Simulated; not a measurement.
Species: H I. Configuration: 1s0.75 2p0.25 (fractional occupations, a model configuration). All-electron calculation, scalar-relativistic Kohn-Sham, exchange-only LDA, spin-polarised, spherical densities, finite nucleus; open shells are filled with parallel spins first; Gaussian nuclear charge, rms radius 0.8783 fm. Program: a radial shooting solver on a logarithmic mesh with Libxc functionals.

X-ray form factor f0, the Fourier transform of the density (f0(0) = 1):

sin(theta)/lambda (1/angstrom)  f0 (electrons)
0.05                                     0.735
0.1                                      0.606
0.15                                     0.480
0.2                                      0.361
0.25                                     0.264
0.3                                      0.191
0.4                                      0.100
0.5                                      0.055
0.6                                      0.032
0.8                                      0.012
1                                        0.005
1.25                                     0.002
1.5                                      0.001
2                                        0.000

Timing: the run behind this needed 0.06 s on one thread (processor not recorded).
